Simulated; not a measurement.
Fm, configuration [Rn] 5f12 7s2.

All-electron calculation, Dirac Kohn-Sham, AM05, spin-unpolarised, spherical densities, finite nucleus; open shells are shared between the two j in proportion to 2j + 1; Fermi nuclear charge, rms radius 5.89 fm (estimated from 0.836 A^(1/3) + 0.57 fm). Program: a radial shooting solver on a logarithmic mesh with Libxc functionals.

Energy parts (eV):
part                       energy
total                  -948730.28
kinetic                1220587.86
electron-nucleus      -2504420.81
Hartree                 349927.75
exchange-correlation    -14825.08

Orbitals (lengths in bohr, moments of r in powers of bohr; r(max) is where P^2 peaks):
| orbital | occ. | eigenvalue (eV) | r(max) | small-component weight |
|---|---|---|---|---|
| 1s1/2 | 2 | -142041.9 | 0.006927 | 1.55e-01 |
| 2s1/2 | 2 | -27409.43 | 0.04256 | 3.72e-02 |
| 2p1/2 | 2 | -26554.27 | 0.02953 | 3.75e-02 |
| 2p3/2 | 4 | -20714.96 | 0.03956 | 3.05e-02 |
| 3s1/2 | 2 | -7096.274 | 0.1208 | 1.29e-02 |
| 3p1/2 | 2 | -6694.889 | 0.1111 | 1.29e-02 |
| 3p3/2 | 4 | -5320.436 | 0.1308 | 1.08e-02 |
| 3d3/2 | 4 | -4685.818 | 0.09982 | 1.07e-02 |
| 3d5/2 | 6 | -4421.474 | 0.1049 | 1.03e-02 |
| 4s1/2 | 2 | -1889.870 | 0.2677 | 4.85e-03 |
| 4p1/2 | 2 | -1702.351 | 0.2627 | 4.75e-03 |
| 4p3/2 | 4 | -1329.004 | 0.3000 | 3.95e-03 |
| 4d3/2 | 4 | -1031.974 | 0.2865 | 3.74e-03 |
| 4d5/2 | 6 | -965.6576 | 0.2968 | 3.55e-03 |
| 4f5/2 | 6 | -573.8494 | 0.2474 | 3.21e-03 |
| 4f7/2 | 8 | -555.4245 | 0.2518 | 3.13e-03 |
| 5s1/2 | 2 | -433.3549 | 0.5441 | 1.69e-03 |
| 5p1/2 | 2 | -355.5568 | 0.5547 | 1.59e-03 |
| 5p3/2 | 4 | -258.3978 | 0.6292 | 1.28e-03 |
| 5d3/2 | 4 | -144.3565 | 0.6658 | 1.06e-03 |
| 5d5/2 | 6 | -129.9968 | 0.6892 | 9.93e-04 |
| 6s1/2 | 2 | -59.5640 | 1.143 | 4.04e-04 |
| 6p1/2 | 2 | -36.4711 | 1.237 | 3.22e-04 |
| 6p3/2 | 4 | -21.7839 | 1.461 | 2.17e-04 |
| 5f5/2 | 5.14286 | -5.9917 | 0.8181 | 5.21e-04 |
| 5f7/2 | 6.85714 | -4.0305 | 0.8361 | 4.89e-04 |
| 7s1/2 | 2 | -4.0186 | 3.195 | 3.68e-05 |

The highest occupied level is 7s1/2 at -4.019 eV. For comparison, the ionisation energy in NIST's Atomic Spectra Database is 6.5 eV (semi-empirical). In exact Kohn-Sham theory the highest level is minus the ionisation energy, but local and semilocal functionals leave it too shallow, through self-interaction and a potential that decays too fast; potentials with the right tail come closer. Summed over all electrons, <r^2> = 87.79 bohr^2, which gives a Langevin (diamagnetic) susceptibility term of -69.5 x 10^-6 cm^3/mol. The electron density at the nucleus is 1.214e+07 e/bohr^3.

Beside tabulated values, note that spin-unpolarised runs miss the spin-polarisation part of the exchange energy of open shells.

Timing: the run behind this took 0.41 s (wall time) on one thread (processor not recorded).
